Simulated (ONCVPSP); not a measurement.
**PBE ONCV dataset for beryllium, scalar-relativistic all-electron reference.**

ONCVPSP 4.0.1 was run on this input:

```
# ATOM AND REFERENCE CONFIGURATION
# atsym  z   nc   nv     iexc    psfile
  Be 4.00    0    2        4      upf
#
#   n    l    f
    1    0    2.00
    2    0    2.00
#
# PSEUDOPOTENTIAL AND OPTIMIZATION
# lmax
    2
#
#   l,   rc,      ep,       ncon, nbas, qcut
    0    0.75    0.00    5    9   13.60
    1    0.65    0.02    4    9   14.60
    2    0.65    0.21    3    7   14.90
#
# LOCAL POTENTIAL
# lloc, lpopt,  rc(5),   dvloc0
    2    5    0.65    0.00
#
# VANDERBILT-KLEINMAN-BYLANDER PROJECTORs
# l, nproj, debl
    0    2    2.20
    1    3    0.60
    2    0    0.90
#
# MODEL CORE CHARGE
# icmod, fcfact, rcfact
    0    0.00    0.00
#
# LOG DERIVATIVE ANALYSIS
# epsh1, epsh2, depsh
   -5.00    5.00    0.04
#
# OUTPUT GRID
# rlmax, drl
    6.00    0.01
#
# TEST CONFIGURATIONS
# ncnf
    4
# nvcnf
#   n    l    f
    2
    1    0    2.00
    2    0    1.00
#
    2
    1    0    2.00
    2    0    0.00
#
    2
    1    0    2.00
    2    0    1.50
#
    3
    1    0    2.00
    2    0    0.00
    2    1    2.00
#
```

Command:

```bash
oncvpsp.x < Be.dat > Be.out
```

Output (shortened: citation, most of the input echo, consistency checks and plot data are left out):

```
ONCVPSP  (Optimized Norm-Conservinng Vanderbilt PSeudopotential)
scalar-relativistic version 4.0.1

#   n    l    f        energy (Ha)
    1    0    2.00    -3.9032592E+00
    2    0    2.00    -2.0615309E-01

Reference configufation results
  iterations    23
  all-electron total energy (Ha)   -1.46328711D+01

Begin loop to  construct optimized pseudo wave functions
and semi-local pseudopoentials for all angular momenta

Calculating optimized projector #   1

 for l=   0

    Fraction of norm inside rc  0.896753
    Optimizing pswf for qcut=  13.58 a_B^-1,  ecut=  92.23 Ha
    Residual kinetic energy error=  6.30D-04 Ha

    Energy error per electron        Cutoff
         Ha          eV             Ha
         0.01000     0.27211       69.86
         0.00100     0.02721       87.97
         0.00010     0.00272      324.27
         0.00001     0.00027      408.65

Calculating optimized projector #   2

 for l=   0

    Fraction of norm inside rc  0.020224
    Optimizing pswf for qcut=  13.58 a_B^-1,  ecut=  92.23 Ha
    Residual kinetic energy error=  6.47D-05 Ha

    Energy error per electron        Cutoff
         Ha          eV             Ha
         0.01000     0.27211       44.17
         0.00100     0.02721       69.44
         0.00010     0.00272       88.84
         0.00001     0.00027      148.81

   Wellstate for l =  1  n =  2
     eigenvalue =   0.0200
     asymptotic potential =   0.5200
     half-point radius =  4.1377

   Wellstate for l =  1  n =  3
     eigenvalue =   0.6200
     asymptotic potential =   1.1200
     half-point radius =  4.7192

   Wellstate for l =  1  n =  4
     eigenvalue =   1.2200
     asymptotic potential =   1.7200
     half-point radius =  5.1324

Calculating optimized projector #   1

 for l=   1

    Fraction of norm inside rc  0.019016
    Optimizing pswf for qcut=  14.59 a_B^-1,  ecut= 106.38 Ha
    Residual kinetic energy error=  9.91D-07 Ha

    Energy error per electron        Cutoff
         Ha          eV             Ha
         0.01000     0.27211       11.39
         0.00100     0.02721       30.94
         0.00010     0.00272       59.85
         0.00001     0.00027       79.13

Calculating optimized projector #   2

 for l=   1

    Fraction of norm inside rc  0.020238
    Optimizing pswf for qcut=  14.59 a_B^-1,  ecut= 106.38 Ha
    Residual kinetic energy error=  9.62D-07 Ha

    Energy error per electron        Cutoff
         Ha          eV             Ha
         0.01000     0.27211       12.72
         0.00100     0.02721       33.01
         0.00010     0.00272       61.88
         0.00001     0.00027       81.94

Calculating optimized projector #   3

 for l=   1

    Fraction of norm inside rc  0.020574
    Optimizing pswf for qcut=  14.59 a_B^-1,  ecut= 106.38 Ha
    Residual kinetic energy error=  1.06D-06 Ha

    Energy error per electron        Cutoff
         Ha          eV             Ha
         0.01000     0.27211       13.75
         0.00100     0.02721       35.02
         0.00010     0.00272       63.38
         0.00001     0.00027       84.64

   Wellstate for l =  2  n =  3
     eigenvalue =   0.2100
     asymptotic potential =   0.7100
     half-point radius =  8.8889

Calculating optimized projector #   1

 for l=   2

    Fraction of norm inside rc  0.000036
    Optimizing pswf for qcut=  14.91 a_B^-1,  ecut= 111.12 Ha
    Residual kinetic energy error=  4.82D-09 Ha

    Energy error per electron        Cutoff
         Ha          eV             Ha
         0.01000     0.27211        1.00
         0.00100     0.02721        2.36
         0.00010     0.00272        5.44
         0.00001     0.00027       14.68

Construct Vanderbilt / Kleinmman-Bylander projectors

B matrix Hermiticity error, ll=   0
   1   2    1.5580E-04

  Orthonormal projector coefficients -9.8669E+00 -3.3683E+00

B matrix Hermiticity error, ll=   1
   1   2    2.4401E-06
   1   3   -5.2941E-06
   2   3    2.9262E-06

  Orthonormal projector coefficients -6.3464E+02 -1.4806E+01 -1.1415E+00

Pseudoatom total energy  -14.443060

Diagnostic tests using Vanderbilt-Kleinman-Bylander pseudopotentials
  1 or more projectors used as specified by nproj input data

   l    rcore       rmatch      e in        delta e   norm test  slope test

   0   0.7525286   0.7753770  -3.9032592  -0.0000050   1.0001093   1.0001063
   0   0.7525286   0.7753770  -0.2061531   0.0000047   1.0000452   1.0000430

   1   0.6518857   0.6716784   0.0200000  -0.0044867   1.0030335   1.0030335
run_diag: lschvkbbe ERROR   2   2   1  60  6.19999995E-01  5.07999995E-01
   1   0.6518857   0.6716784   0.6200000  -0.1120000  16.8260900  16.3618153
run_diag: lschvkbbe ERROR   3   2   1  60  1.21999999E+00  1.04799999E+00
   1   0.6518857   0.6716784   1.2200000  -0.1720000  13.3735929  12.5284021

   2   0.6518857   0.6716784   0.2100000   0.0000580   1.0000010   1.0000010

 Testing for bound ghosts
   n   l    E NL Schr. Eq   E Basis Diag.   E Cutoff

   1   0       -3.903264       -3.902557    616.21
   2   0       -0.206148        0.725627    616.21

   2   1       -0.074208        1.033462   1169.51

 Testing for highly-localized positive-energy ghosts
       l    <radius>/rc     E Basis Diag.   E Cutoff

       1        0.438143        1.325617   1169.51  WARNING - GHOST(+)

Test configuration 0

   n   l     f        eae           eps        diff
   1   0  2.0000   -3.90325919   -3.90326422   -5.02D-06
   2   0  2.0000   -0.20615309   -0.20614838    4.71D-06

    Total energies and differences
      AE_ref= -1.46328711D+01  AE_tst= -1.46328711D+01  dif=  0.00D+00
      PS_ref= -1.44430602D+01  PS_tst= -1.44430602D+01  dif= -2.84D-14
      PSP excitation error=  2.84D-14

Test configuration 1

   n   l     f        eae           eps        diff
   1   0  2.0000   -4.32864212   -4.32742865    1.21D-03
   2   0  1.0000   -0.50348368   -0.50343459    4.91D-05

    Total energies and differences
      AE_ref= -1.46328711D+01  AE_tst= -1.42818952D+01  dif=  3.51D-01
      PS_ref= -1.44430602D+01  PS_tst= -1.40921023D+01  dif=  3.51D-01
      PSP excitation error=  1.81D-05

Test configuration 2

   n   l     f        eae           eps        diff
   1   0  2.0000   -4.86129754   -4.85767589    3.62D-03

    Total energies and differences
      AE_ref= -1.46328711D+01  AE_tst= -1.36223199D+01  dif=  1.01D+00
      PS_ref= -1.44430602D+01  PS_tst= -1.34326395D+01  dif=  1.01D+00
      PSP excitation error=  1.31D-04

Test configuration 3

   n   l     f        eae           eps        diff
   1   0  2.0000   -4.10095771   -4.10049259    4.65D-04
   2   0  1.5000   -0.34904321   -0.34902585    1.74D-05

    Total energies and differences
      AE_ref= -1.46328711D+01  AE_tst= -1.44946650D+01  dif=  1.38D-01
      PS_ref= -1.44430602D+01  PS_tst= -1.43048579D+01  dif=  1.38D-01
      PSP excitation error=  3.81D-06

Test configuration 4

psatom: WARNING lschvkbb convergence error n,l,iter=   2   1   2
ea(ii),et,emin,emax -6.370456E-01 -7.007502E-01 -7.007502E-01 -7.007502E-01
run_config: WARNING for fully non-local PS atom, stg. 2
 WARNING no output for configuration 5
```

The run took about 4.3 s on one core of a shared server CPU.
